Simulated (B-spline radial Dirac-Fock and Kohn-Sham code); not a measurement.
**Compton profile of Mt⁸⁺**

System: the Mt⁸⁺ ion, configuration [Rn] 5f14 6d1 (predicted ground configuration).

Method: the impulse approximation on relativistic Hartree-Fock (Dirac-Fock) wave functions, averaged over the configuration. Computed with an atomic code on a B-spline grid. pz is in atomic units of momentum; subshell profiles are per electron, for a selection of subshells; open shells are spread over both j values by their weights.

```
 pz   J total   J 3d5/2   J 4s1/2   J 4d3/2   J 6d5/2
  0     8.056    0.0205    0.0858    0.0450     0.254
0.2     8.034    0.0205    0.0857    0.0450     0.254
0.3     8.006    0.0205    0.0855    0.0450     0.254
0.4     7.965    0.0205    0.0853    0.0450     0.254
0.5     7.910    0.0205    0.0849    0.0450     0.253
0.6     7.839    0.0205    0.0846    0.0450     0.252
0.8     7.650    0.0205    0.0836    0.0450     0.248
  1     7.397    0.0205    0.0824    0.0450     0.237
1.2     7.094    0.0205    0.0809    0.0450     0.217
1.4     6.762    0.0205    0.0792    0.0450     0.190
1.6     6.427    0.0205    0.0773    0.0450     0.157
1.8     6.110    0.0205    0.0752    0.0450     0.122
  2     5.823    0.0205    0.0729    0.0450    0.0910
2.5     5.244    0.0205    0.0666    0.0449    0.0364
  3     4.777    0.0205    0.0596    0.0448    0.0148
  4     3.844    0.0205    0.0453    0.0443   0.00954
  5     2.968    0.0205    0.0323    0.0429   0.00779
  7     1.944    0.0204    0.0155    0.0366   0.00201
 10     1.308    0.0198   0.00956    0.0214  0.000819
 15    0.7042    0.0171   0.00746   0.00482  0.000317
 20    0.4124    0.0127   0.00268   0.00205  7.86e-05
 30    0.1723   0.00492  0.000937   0.00160  5.77e-05
 40   0.08594   0.00158  0.000646  0.000689  2.39e-05
 60   0.02936  0.000166  8.27e-05  9.09e-05  2.67e-06
100  0.007613  4.31e-06  2.67e-05  3.18e-06    < 1e-6
```

J(0) = 8.056. The 6p3/2 subshell gives the largest part, 14 %.

Mean momentum ⟨p⟩ by subshell (a.u.): 1s1/2 163, 2s1/2 57.5, 2p1/2 73.4, 2p3/2 50.6, 3s1/2 27.1, 3p1/2 32.2, 3p3/2 25.5, 3d3/2 30.5, 3d5/2 28.9, 4s1/2 14.6, 4p1/2 16.5, 4p3/2 13.8, 4d3/2 15.6, 4d5/2 15.0, 4f5/2 16.7, 4f7/2 16.4, 5s1/2 7.79, 5p1/2 8.44, 5p3/2 7.15, 5d3/2 7.50, 5d5/2 7.17, 5f5/2 6.78, 5f7/2 6.62, 6s1/2 3.66, 6p1/2 3.84, 6p3/2 3.16, 6d3/2 2.98, 6d5/2 2.85.
